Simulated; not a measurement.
Reactions of `[GeH3][S][SiH2]I`.

Calculated with an electronic-structure code (gas phase, PBE0-D4/def2-TZVP geometries, no zero-point term in ΔE). CCSD(T)/CBS adds triple-zeta CCSD(T) − MP2 to the extrapolated MP2 energy (def2 sets, frozen cores). This one scheme is used for every species, atoms too. For atomizations the MP2-based limit and the directly extrapolated one differ by several kJ/mol either way, and by 10 to 25 for some Ge, Se and Sn compounds, so smaller differences from it don't rank the levels. Double bonds are as drawn, so ΔE can hold a change between cis and trans. Open shells (•) are unrestricted, without spin–orbit coupling. Spin–orbit coupling would lower the free atoms: a little for S, Si; clearly for Ge; strongly for I. def2 core potentials past Kr. For Br, Ge, I outer-core shells are correlated without core-valence functions, so the limit isn't a true one: a few kJ/mol of doubt a bond, and 10 to 20 or more in all where bonds break to atoms. Scalar relativity is left out up to krypton. Each species was taken in one conformer, which may not be the lowest.

Order these by ΔE at CCSD(T)/CBS, lowest first. (Estimate.)
A. `[GeH3][S][SiH2]I` + CH₃OH → `CO[SiH2][S][GeH3]` + HI
B. `[GeH3][S][SiH2]I` → Ge• + 5 H• + I• + S• + Si•
C. `[GeH3][S][SiH2]I` + H–F → `F[SiH2][S][GeH3]` + HI
D. `[GeH3][S][SiH2]I` + `[SiH3]/C=C/Br` → `[SiH3][SiH2][S][GeH3]` + `Br/C=C/I`
E. `[GeH3][S][SiH2]I` → `S[SiH2][GeH2][I]`
F. `[GeH3][S][SiH2]I` + NH₃ → `N[SiH2]I` + `[SH][GeH3]`
G. `[GeH3][S][SiH2]I` + H₂ → `[SiH3]I` + `[SH][GeH3]`
H. `[GeH3][S][SiH2]I` + H₂O → `O[SiH2]I` + `[SH][GeH3]`

C (-0.49 eV), H (-0.26 eV), A (-0.10 eV), F (+0.11 eV), E (+0.28 eV), G (+0.51 eV), D (+1.41 eV), B (+25.72 eV).

Largest T1 diagnostic: 0.012, for `[SiH3][SiH2][S][GeH3]`.

Wall-clock times of runs on species here (2 to 13 atoms): PBE0-D4/def2-TZVP relaxation (17 runs), 0.15 s to 2.4 min each on 2 to 4 threads, plus one NVIDIA H100 GPU for one of the runs; PBE0-D4/def2-TZVP vibrational analysis (14 runs), 0.15 s to 2.8 min each on 2 to 4 threads. They ran on various AMD EPYC, Arm Neoverse and Intel Xeon processors (where recorded). Some hosts and some GPUs were shared, and the program was a development build.
